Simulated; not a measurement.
Reactions of C2H6GeSe, SMILES `C[C]([GeH3])=[Se]`.

Program: an electronic-structure code. Geometries: PBE0-D4/def2-TZVP. ΔE: electronic, gas phase. CBS: MP2 limit from def2 TZ/QZ plus the TZ coupled-cluster correction, frozen cores. This one scheme is used for every species. DFT in def2-TZVPP. For Ge, Se outer-core shells are correlated without core-valence functions, which leaves a few kJ/mol of doubt a bond. Scalar relativity is left out up to krypton. One conformer a species, not always the lowest.

```
                                                               reaction  MP2/CBS(def2) (kcal/mol)  PBE-D4 (kcal/mol)  CCSD(T)/CBS(def2) (kcal/mol)
                    `C[C]([GeH3])=[Se]` + H–F → `[F][GeH3]` + `CC=[Se]`                     -12.2              -14.9                         -13.7
              `C[C]([GeH3])=[Se]` + `OPO` → `O[P](O)[GeH3]` + `CC=[Se]`                      -1.5               -6.9                          -3.1
                 `C[C]([GeH3])=[Se]` + CH₃SH → `C[S][GeH3]` + `CC=[Se]`                     -12.6              -13.9                         -12.9
              `C[C]([GeH3])=[Se]` + ethanol → `CC[O][GeH3]` + `CC=[Se]`                      -7.2               -7.2                          -7.9
    `C[C]([GeH3])=[Se]` + `BO[SiH2]S` → `BO[SiH2][GeH3]` + `CC(S)=[Se]`                      13.7                7.2                          13.2
  `C[C]([GeH3])=[Se]` + `S[S][GeH3]` → `[GeH3][S][GeH3]` + `CC(S)=[Se]`                     -23.3              -22.9                         -21.4
               `C[C]([GeH3])=[Se]` + `CCS` → `CCSC` + `[GeH3][CH]=[Se]`                       6.8                6.7                           6.3
  `C[C]([GeH3])=[Se]` + `O[SiH](O)F` → `O[SiH](F)[O][GeH3]` + `CC=[Se]`                     -10.4              -10.3                         -11.6
           `C[C]([GeH3])=[Se]` + `C=CF` → `C=[CH][GeH3]` + `CC(F)=[Se]`                      -5.4               -6.5                          -5.3
`C[C]([GeH3])=[Se]` + `CC(=O)[SeH]` → `C[Se]C(C)=O` + `[GeH3][CH]=[Se]`                       5.9                6.2                           5.5
```

Largest T1 diagnostic: 0.016, for `CC(S)=[Se]`.

Wall times of runs on species here (2 to 12 atoms): PBE-D4/def2-TZVPP single point (25 runs), 0.2 to 10 s each on 2 to 4 threads; PBE0-D4/def2-TZVPP single point (25 runs), 0.15 to 11 s each on 2 to 4 threads; CCSD(T)/def2-TZVPP single point (25 runs), 0.25 s to 4.7 min each on 2 to 4 threads, plus one NVIDIA H100 GPU for 2 of the runs; PBE0-D4/def2-TZVP vibrational analysis (22 runs), 1.2 s to 5 min each on 2 to 4 threads, plus one NVIDIA H100 GPU for one of the runs. They ran on various AMD EPYC, Arm Neoverse and Intel Xeon processors (where recorded). Some hosts and some GPUs were shared, so the times are rough. The program was a development build.
